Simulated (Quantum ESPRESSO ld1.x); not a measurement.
Q: The mean radii <r> (bohr) of the occupied orbitals of an atom or ion are listed with their occupations. All-electron calculation, Dirac Kohn-Sham, LDA (Slater exchange, Perdew-Zunger correlation), spin-unpolarised, spherical densities, point nucleus. Program: ld1.x of Quantum ESPRESSO 7.5.

orbital      occ.      <r>
1s1/2           2  0.01364
2s1/2           2  0.05652
2p1/2           2  0.04577
2p3/2           4  0.05601
3s1/2           2   0.1472
3p1/2           2   0.1383
3p3/2           4   0.1567
3d3/2           4   0.1351
3d5/2           6   0.1405
4s1/2           2   0.3201
4p1/2           2   0.3184
4p3/2           4   0.3551
4d3/2           4   0.3518
4d5/2           6   0.3628
4f5/2           6   0.3521
4f7/2           8   0.3575
5s1/2           2   0.6669
5p1/2           2   0.6938
5p3/2           4   0.7731
5d3/2           4   0.8652
5d5/2           6   0.8931
6s1/2           2    1.451
6p1/2           2    1.606
6p3/2           4    1.815
5f5/2    0.857143    1.342
5f7/2     1.14286    1.371
6d3/2         0.4    2.427
6d5/2         0.6    2.507

Name the element and its charge. Open shells, if any, are shared by 2j + 1.

A: Z = 92, uranium, charge +3: U3+ in [Rn] 5f2 6d1. The 1s radius gives Z: for a bare nucleus <r> = (2 gamma + 1)/(2Z) with gamma = sqrt(1 - (Z/c)^2), 0.01349 bohr for Z = 92, and screening makes it slightly larger (0.01364 here). The occupations add up to 89, and the charge is Z minus that.

Run time: the run behind this needed 1.2 s on one thread (processor not recorded).
